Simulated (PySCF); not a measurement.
Finite-field polarisability of F²⁺ (fluorine, charge +2)

[He] 2s2 2p3, high-spin 4S determinant. Computed with PySCF 2.14 in dyall-acv3z, with the non-relativistic Hamiltonian (point nucleus). Frozen: 1s2. Energy changes in a uniform field (μhartree):

```csv
axis,F (au),HF,MP2,CCSD,CCSD(T)
x,0.013,-107.600,-103.038,-103.051,-103.052
x,0.026,-430.392,-412.163,-412.213,-412.215
```

Question: Derive α along x at CCSD(T) from the two fields.

Answer: With ΔE = −αF²/2 − γF⁴/24, α = −(16 ΔE(F) − ΔE(2F))/(6F²) = 1.220 bohr³.

Question: And the mean polarisability at each level?

Answer: HF 1.273, MP2 1.219, CCSD 1.220, CCSD(T) 1.220 bohr³.
